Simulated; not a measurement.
Isoelectronic series with 11 electrons, each ion in its NIST ground configuration. Calculated with a radial shooting solver on a logarithmic mesh with Libxc functionals: scalar-relativistic Kohn-Sham, LDA (Slater exchange, Perdew-Wang correlation), spin-polarised, spherical densities, point nucleus; open shells are filled with parallel spins first (spin-orbit coupling, left out, can overturn this in heavy ions). Total energies (hartree) and mean radii <r> (bohr) (* marks an orbital that is empty in some or all of the ions):

ion	configuration	E (hartree)	3p down*	3p up*	3s down*	3s up	2p down	2p up	2s down
Dy55+	[Ne] 3s1	-8790.2900	0.2048	0.2050	0.2108	0.2109	0.07790	0.07793	0.08836
Tm58+	[Ne] 3s1	-9691.5235	0.1943	0.1944	0.1995	0.1996	0.07398	0.07400	0.08359
Hf61+	[Ne] 3s1	-10645.7746	0.1847	0.1848	0.1891	0.1892	0.07039	0.07041	0.07919
Re64+	[Ne] 3s1	-11655.0927	0.1759	0.1760	0.1795	0.1796	0.06709	0.06712	0.07512
Pt67+	[Ne] 3s1	-12721.7732	0.1678	0.1679	0.1707	0.1708	0.06405	0.06408	0.07134
Tl70+	[Ne] 3s1	-13848.3978	0.1604	0.1605	0.1625	0.1626	0.06124	0.06126	0.06781
Po73+	[Ne] 3s1	-15037.8846	0.1535	0.1536	0.1548	0.1549	0.05863	0.05865	0.06451
Fr76+	[Ne] 3s1	-16293.5511	0.1472	0.1472	0.1477	0.1477	0.05620	0.05622	0.06139

Run times: 8 timed runs behind this took 0.15 s of wall time each, on one thread (processor not recorded).
